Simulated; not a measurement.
Computed with an electronic-structure code on PBE0-D4/def2-TZVP structures; ΔE is electronic, products minus reactants. CCSD(T)/CBS is the MP2 limit (def2-TZVPP, def2-QZVPP) plus CCSD(T) − MP2 in def2-TZVPP, frozen cores. Functionals use def2-TZVPP. Elements past krypton have def2 core potentials. For Br, Hf outer-core shells are correlated without core-valence functions, which leaves a few kJ/mol of doubt a bond. Scalar relativity is left out up to krypton. Each species was taken in one conformer, which may not be the lowest.

`[OH][Hf]([OH])([SH])[Cl]` + `FC([SiH3])Br` → `[OH][Hf]([F])([SH])[Cl]` + `OC([SiH3])Br`  (redistribution)

`[OH][Hf]([OH])([SH])[Cl]`:

```xyz
8

O     1.035   -1.369   -0.045
Hf    0.049    0.232    0.240
O     0.572    1.676   -0.876
S    -2.299   -0.206   -0.321
Cl    0.271    0.845    2.512
H     1.635   -2.060   -0.307
H     0.987    2.306   -1.456
H    -2.250   -1.424    0.252
```

`FC([SiH3])Br`:

```xyz
8

F    -0.361   -1.152   -1.509
C    -0.551   -0.719   -0.228
Si    0.720    0.615    0.252
Br   -2.338    0.050   -0.063
H    -0.565   -1.591    0.429
H     2.082    0.042    0.097
H     0.476    0.979    1.668
H     0.536    1.777   -0.645
```

`[OH][Hf]([F])([SH])[Cl]`:

```xyz
7

O    -0.978   -0.525    1.062
Hf    0.277   -0.399   -0.350
F     1.717   -1.614   -0.139
S     1.197    1.866   -0.312
Cl   -0.774   -0.842   -2.405
H    -1.583   -0.794    1.747
H     0.142    2.309    0.398
```

`OC([SiH3])Br`:

Z-matrix (Å, degrees):
```
C
Si 1 1.898
Br 1 2.004 2 105.9
O 1 1.373 2 110.6 3 -121.3
H 1 1.093 2 113.1 3 110.4
H 2 1.481 1 108.8 3 61.0
H 2 1.482 1 107.9 3 -59.8
H 2 1.487 1 108.6 3 -178.8
H 4 0.963 1 109.9 2 -175.1
```

| species | ωB97X-V energy (Eh) |
| --- | --- |
| `[OH][Hf]([OH])([SH])[Cl]` | -1058.83917 |
| `FC([SiH3])Br` | -3003.72803 |
| `[OH][Hf]([F])([SH])[Cl]` | -1082.87612 |
| `OC([SiH3])Br` | -2979.71251 |

Work out ΔE.

ΔE = (-1082.87612) + (-2979.71251) − (-1058.83917) − (-3003.72803) = -0.02143 Eh = -0.58 eV. CCSD(T)/CBS gives -0.57 eV.

Largest T1 diagnostic among the species: 0.015.

Wall times of runs on species here (7 to 9 atoms): PBE0-D4/def2-TZVPP single point (4 runs), 2.6 to 4.1 s each; wB97X-V/def2-TZVPP single point (4 runs), 6 to 11 s each; MP2/def2-QZVPP single point (4 runs), 9.5 to 19 s each; PBE0-D4/def2-TZVP relaxation (4 runs), 22 s to 1.8 min each; CCSD(T)/def2-TZVPP single point (4 runs), 94 s to 4.3 min each; PBE0-D4/def2-TZVP vibrational analysis (3 runs), 72 s to 2.2 min each. They ran on 4 threads of Arm Neoverse V1 (where recorded). Some hosts were shared, and the program was a development build.
